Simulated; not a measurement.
Input:

Input:
```yaml
crystal:
  periodic: [false, false, false]
  atoms:
    - {symbol: C, position_ang: [-0.00000000, -0.00000000, -0.62581252]}
    - {symbol: N, position_ang: [0.00000000, 0.00000000, 0.53641073]}
basis:
  gaussian:
    orbitals: aug-cc-pVTZ
magnetization: {spin_polarized: true, initial_magnetization: 1}
correlation: {method: ccsd_t, electrons: outside_noble_gas}
```

**Question.** Predict the final energy.

**Answer.** -92.57063 Eh (CCSD(T)/aug-cc-pVTZ). The basis has 92 functions.

The determinant is spin-contaminated: <S^2> is 1.12 against 0.75 for a pure state.
